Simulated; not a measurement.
Ionisation of the rutherfordium ion Rf2+, [Rn] 5f14 7s2, to [Rn] 5f14 7s1 as the strength of local exchange is varied. Method: Dirac Kohn-Sham, Slater X-alpha exchange (alpha = 2/3 is LDA exchange), no correlation, spin-unpolarised, spherical densities, point nucleus; computed with a radial shooting solver on a logarithmic mesh with Libxc functionals.

[
 {"alpha": "0.641", "E(Rf2+) (hartree)": "-38725.9156", "exchange (hartree)": "-553.4019", "IE (eV)": "23.128", "-e of the level emptied (eV)": "19.294 (7s1/2)", "<r> of it (bohr)": "2.854"},
 {"alpha": "0.667", "E(Rf2+) (hartree)": "-38748.3693", "exchange (hartree)": "-576.1984", "IE (eV)": "23.367", "-e of the level emptied (eV)": "19.528 (7s1/2)", "<r> of it (bohr)": "2.841"},
 {"alpha": "0.834", "E(Rf2+) (hartree)": "-38892.9158", "exchange (hartree)": "-723.2695", "IE (eV)": "24.930", "-e of the level emptied (eV)": "21.066 (7s1/2)", "<r> of it (bohr)": "2.763"},
 {"alpha": "0.836", "E(Rf2+) (hartree)": "-38894.6503", "exchange (hartree)": "-725.0376", "IE (eV)": "24.949", "-e of the level emptied (eV)": "21.085 (7s1/2)", "<r> of it (bohr)": "2.763"},
 {"alpha": "0.914", "E(Rf2+) (hartree)": "-38962.3586", "exchange (hartree)": "-794.1194", "IE (eV)": "25.695", "-e of the level emptied (eV)": "21.822 (7s1/2)", "<r> of it (bohr)": "2.728"},
 {"alpha": "0.983", "E(Rf2+) (hartree)": "-39022.3564", "exchange (hartree)": "-855.4335", "IE (eV)": "26.364", "-e of the level emptied (eV)": "22.484 (7s1/2)", "<r> of it (bohr)": "2.698"}
]

NIST Atomic Spectra Database: 23.84 eV (theoretical). The Delta-SCF value meets it near alpha = 0.72. Spin polarisation and multiplet splitting are left out, so open shells lie too high by an amount that depends on their filling.

Beside tabulated values, note that spin-unpolarised runs miss the spin-polarisation part of the exchange energy of open shells.

Run times: 12 timed runs behind this needed 0.16 to 0.17 s of wall time each (median 0.17 s), on one thread (processor not recorded).
